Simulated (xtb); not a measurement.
xtb input (GFN2-xTB):

```bash
xtb mol.xyz --gfn 2 --sp --chrg -1 --uhf 0
```
mol.xyz:
```
9

C     -2.35417190     0.07608942    -0.07374204
C     -1.13845496     0.18525793     0.47864528
C      0.10161686    -0.69758492     0.18502119
C      1.30038884     0.05204366    -0.18558989
N      2.22369139     0.68716770    -0.46635726
H     -2.33933676    -0.74094104    -0.83540601
H     -0.91162219     0.93051683     1.25082103
H     -0.14448421    -1.38124696    -0.63127198
H      0.37333025    -1.31333932     1.05435056
```

Output:

```
-----------------------------------------------------------
     |                   =====================                   |
     |                           x T B                           |
     |                   =====================                   |
     |                         S. Grimme                         |
     |          Mulliken Center for Theoretical Chemistry        |
     |                    University of Bonn                     |
      -----------------------------------------------------------

   xtb is free software: you can redistribute it and/or modify it under
   the terms of the GNU Lesser General Public License as published by
   the Free Software Foundation, either version 3 of the License, or
   (at your option) any later version.

   xtb is distributed in the hope that it will be useful,
   but WITHOUT ANY WARRANTY; without even the implied warranty of
   MERCHANTABILITY or FITNESS FOR A PARTICULAR PURPOSE.  See the
   GNU Lesser General Public License for more details.

   Cite this work as:
   * C. Bannwarth, E. Caldeweyher, S. Ehlert, A. Hansen, P. Pracht,
     J. Seibert, S. Spicher, S. Grimme, WIREs Comput. Mol. Sci., 2020, 11,
     e01493. DOI: 10.1002/wcms.1493

   for GFN2-xTB:
   * C. Bannwarth, S. Ehlert and S. Grimme., J. Chem. Theory Comput., 2019,
     15, 1652-1671. DOI: 10.1021/acs.jctc.8b01176
   for GFN1-xTB:
   * S. Grimme, C. Bannwarth, P. Shushkov, J. Chem. Theory Comput., 2017,
     13, 1989-2009. DOI: 10.1021/acs.jctc.7b00118
   for GFN0-xTB:
   * P. Pracht, E. Caldeweyher, S. Ehlert, S. Grimme, ChemRxiv, 2019, preprint.
     DOI: 10.26434/chemrxiv.8326202.v1
   for GFN-FF:
   * S. Spicher and S. Grimme, Angew. Chem. Int. Ed., 2020, 59, 15665-15673.
     DOI: 10.1002/anie.202004239

   for ALPB and GBSA implicit solvation:
   * S. Ehlert, M. Stahn, S. Spicher, S. Grimme, J. Chem. Theory Comput.,
     2021, 17, 4250-4261. DOI: 10.1021/acs.jctc.1c00471

   for ddCOSMO and CPCM-X implicit solvation:
   * M. Stahn, S. Ehlert, S. Grimme, J. Phys. Chem. A,
     2023, XX, XXXX-XXXX. DOI: 10.1021/acs.jpca.3c04382

   for DFT-D4:
   * E. Caldeweyher, C. Bannwarth and S. Grimme, J. Chem. Phys., 2017,
     147, 034112. DOI: 10.1063/1.4993215
   * E. Caldeweyher, S. Ehlert, A. Hansen, H. Neugebauer, S. Spicher,
     C. Bannwarth and S. Grimme, J. Chem. Phys., 2019, 150, 154122.
     DOI: 10.1063/1.5090222
   * E. Caldeweyher, J.-M. Mewes, S. Ehlert and S. Grimme, Phys. Chem. Chem. Phys.
     2020, 22, 8499-8512. DOI: 10.1039/D0CP00502A

   for sTDA-xTB:
   * S. Grimme and C. Bannwarth, J. Chem. Phys., 2016, 145, 054103.
     DOI: 10.1063/1.4959605

   in the mass-spec context:
   * V. Asgeirsson, C. Bauer and S. Grimme, Chem. Sci., 2017, 8, 4879.
[...]
 printout                       ...        0 min,  0.000 sec (  1.845%)

         :::::::::::::::::::::::::::::::::::::::::::::::::::::
         ::                     SUMMARY                     ::
         :::::::::::::::::::::::::::::::::::::::::::::::::::::
         :: total energy             -13.558005407030 Eh    ::
         :: gradient norm              0.057229217742 Eh/a0 ::
         :: HOMO-LUMO gap              1.741218784369 eV    ::
         ::.................................................::
         :: SCC energy               -13.793601818297 Eh    ::
         :: -> isotropic ES            0.130475217545 Eh    ::
         :: -> anisotropic ES          0.010414575830 Eh    ::
         :: -> anisotropic XC          0.018433962050 Eh    ::
         :: -> dispersion             -0.005689262597 Eh    ::
         :: repulsion energy           0.235596411268 Eh    ::
         :: add. restraining           0.000000000000 Eh    ::
         :: total charge              -1.000000000000 e     ::
         :::::::::::::::::::::::::::::::::::::::::::::::::::::

           -------------------------------------------------
          |                Property Printout                |
           -------------------------------------------------

    * Orbital Energies and Occupations

         #    Occupation            Energy/Eh            Energy/eV
      -------------------------------------------------------------
         1        2.0000           -0.4626830             -12.5902
         2        2.0000           -0.4341946             -11.8150
         3        2.0000           -0.3634451              -9.8898
         4        2.0000           -0.3454898              -9.4013
         5        2.0000           -0.3362042              -9.1486
         6        2.0000           -0.3121680              -8.4945
         7        2.0000           -0.2920005              -7.9457
         8        2.0000           -0.2767574              -7.5310
         9        2.0000           -0.2538979              -6.9089
        10        2.0000           -0.2511206              -6.8333
        11        2.0000           -0.2013514              -5.4791
        12        2.0000           -0.1408471              -3.8326
        13        2.0000           -0.0880406              -2.3957 (HOMO)
        14                         -0.0240520              -0.6545 (LUMO)
        15                         -0.0206570              -0.5621
        16                          0.0571663               1.5556
        17                          0.2807029               7.6383
        18                          0.3222671               8.7693
        19                          0.3347727               9.1096
        20                          0.3651841               9.9372
        21                          0.4046019              11.0098
        22                          0.5181769              14.1003
        23                          0.8015952              21.8125
        24                          1.2528686              34.0923
      -------------------------------------------------------------
                  HL-Gap            0.0639886 Eh            1.7412 eV
             Fermi-level           -0.0560463 Eh           -1.5251 eV

     #   Z          covCN         q      C6AA      α(0)
     1   6 C        1.902    -0.340    41.815    10.443
     2   6 C        2.879    -0.088    30.200     9.009
     3   6 C        3.800    -0.041    21.300     6.571
     4   6 C        1.892     0.085    28.987     8.695
     5   7 N        0.911    -0.381    29.844     7.901
     6   1 H        0.920    -0.131     6.778     4.072
     7   1 H        0.924    -0.095     5.397     3.633
     8   1 H        0.924     0.005     2.965     2.693
     9   1 H        0.923    -0.015     3.340     2.858

 Mol. C6AA /au·bohr⁶  :       1285.380049
 Mol. C8AA /au·bohr⁸  :      29930.143288
 Mol. α(0) /au        :         55.875865

Wiberg/Mayer (AO) data.
largest (>0.10) Wiberg bond orders for each atom

 ---------------------------------------------------------------------------
     #   Z sym  total        # sym  WBO       # sym  WBO       # sym  WBO
 ---------------------------------------------------------------------------
     1   6 C    3.159 --     2 C    1.989     6 H    0.947
     2   6 C    3.877 --     1 C    1.989     7 H    0.961     3 C    0.870
     3   6 C    3.958 --     4 C    1.075     8 H    0.949     9 H    0.942
                             2 C    0.870
     4   6 C    3.928 --     5 N    2.711     3 C    1.075
     5   7 N    2.953 --     4 C    2.711
     6   1 H    0.983 --     1 C    0.947
     7   1 H    0.991 --     2 C    0.961
     8   1 H    1.000 --     3 C    0.949
     9   1 H    1.000 --     3 C    0.942
 ---------------------------------------------------------------------------

Topologies differ in total number of bonds
Writing topology from bond orders to xtbtopo.mol

molecular dipole:
                 x           y           z       tot (Debye)
 q only:        1.029      -0.473       0.204
   full:        1.336      -1.078       0.239       4.405
molecular quadrupole (traceless):
                xx          xy          yy          xz          yz          zz
 q only:      -14.880      -3.384       7.396       1.126      -0.241       7.484
  q+dip:      -21.153      -2.117      10.462       3.384       0.776      10.690
   full:      -22.491      -2.947      10.806       3.478       0.645      11.685

           -------------------------------------------------
          | TOTAL ENERGY              -13.558005407030 Eh   |
          | GRADIENT NORM               0.057229217742 Eh/α |
          | HOMO-LUMO GAP               1.741218784369 eV   |
           -------------------------------------------------

------------------------------------------------------------------------
------------------------------------------------------------------------
 total:
 SCF:
Note: The following floating-point exceptions are signalling: IEEE_DENORMAL
normal termination of xtb
```
